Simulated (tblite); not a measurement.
Write Cartesian coordinates for `[SiH3]CC1=CN([SiH3])C=C1` as optimised with GFN2-xTB.

```
atom  x, y, z in Å
Si1   -2.8909    0.9751   -0.3760
C2    -2.0130   -0.3459    0.6830
C3    -0.5831   -0.4667    0.2921
C4    -0.0731   -1.2275   -0.7950
C5     1.2732   -1.0406   -0.8223
N6     1.6412   -0.1971    0.1928
Si7    3.2465    0.4139    0.4923
C8     0.4914    0.1501    0.8611
H9    -4.2977    1.0511    0.0286
H10   -2.8068    0.6117   -1.7910
H11   -2.2448    2.2712   -0.1632
H12   -2.0822   -0.0798    1.7389
H13   -2.5087   -1.3097    0.5558
H14   -0.6505   -1.8426   -1.4579
H15    2.0130   -1.4452   -1.4850
H16    3.5084    1.5503   -0.3960
H17    4.1672   -0.6882    0.2205
H18    3.2656    0.8223    1.8942
H19    0.5344    0.8069    1.7080
```

Orientation and origin are arbitrary. Atoms count from 1 in this order. The 5-membered ring C3–C4–C5–N6–C8 has internal angles of 106.2° to 110.0°; it is planar, 0.00 Å rms from its mean plane, widest ring torsion 1°. Si7 (SiH3 silicon) is distorted tetrahedral (angles from 106.0° to 112.4°). N6 (pyrrole-type nitrogen) is planar (angles 126.7°, 126.2° and 106.9°, sum 359.8°, 0.03 Å off the plane of its three neighbours). Si1 (SiH3 silicon) is tetrahedral (angles from 108.9° to 109.8°).

Bonds between heavy atoms (Å): Si1–C2 1.907, C2–C3 1.487, C3–C4 1.421, C4–C5 1.360, C5–N6 1.370, N6–Si7 1.744, N6–C8 1.374, C3–C8 1.363.

The geometry is computed with GFN2-xTB (gas phase).

Point group: C1 (no symmetry element, even within 0.4 Å). Its GFN2-xTB frequencies are all real (lowest 24 cm⁻¹). One conformer, not necessarily the lowest (Si1–C2–C3–C4 -83°). 3 starts were optimised and ended at 0.00, 0.04 and 0.07 kcal/mol (GFN2-xTB); the lowest of these is shown.

Wall time of the runs with 19 atoms in the input: GFN2-xTB geometry optimisation, 0.42 s; GFN2-xTB harmonic vibrations run, 0.68 s. They ran on one thread of Arm Neoverse V2. The times give a sense of scale, and aren't a controlled comparison. The hosts were shared with other jobs.
